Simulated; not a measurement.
Reaction (ligand exchange at the Si–C bond): `O=C(O)[SiH2][SeH]` + CH₃OH → `CO[SiH2][SeH]` + `O=CO`

Program: an electronic-structure code. Geometries: PBE0-D4/def2-TZVP. ΔE: electronic, gas phase. CCSD(T)/CBS adds triple-zeta CCSD(T) − MP2 to the extrapolated MP2 energy (def2 sets, frozen cores). This one scheme is used for every species. DFT in def2-TZVPP. For Se outer-core shells are correlated without core-valence functions, which leaves a few kJ/mol of doubt a bond. Scalar relativity is left out up to krypton. One conformer a species, not always the lowest.

Q: Is it downhill or uphill in electronic energy at CCSD(T)/CBS, and by how much? (Best estimate.)

A: The calculation gave: Downhill: ΔE = -25.5 kcal/mol.

Q: What do these levels give: PBE-D4, ωB97X-V, r2SCAN, CCSD(T)/def2-TZVPP, HF/def2-QZVPP, CCSD/CBS(def2)? (Best estimate.)

A: the program gave: PBE-D4 -22.5, ωB97X-V -25.6, r2SCAN -25.4, CCSD(T)/def2-TZVPP -26.0, HF/def2-QZVPP -30.3, CCSD/CBS(def2) -26.2 kcal/mol.

Largest T1 diagnostic among the species: 0.016.

In def2-TZVPP, CCSD(T) changes the Hartree–Fock value by +4.1 kcal/mol (the triples alone add +0.7 kcal/mol) and MP2 changes it by +3.2 kcal/mol. From PBE to PBE0 (25 % exact exchange), in def2-TZVPP and without D4, ΔE moves by −1.6 kcal/mol.

Wall times of runs on species here (5 to 10 atoms): PBE-D4/def2-TZVPP single point (4 runs), 1.4 to 2.3 s each on 2 to 4 threads; CCSD(T)/def2-QZVPP single point (2 runs), 87 s to 8 min each on 2 threads. They ran on various AMD EPYC and Arm Neoverse processors (where recorded). Some hosts were shared, so the times are rough. The program was a development build.
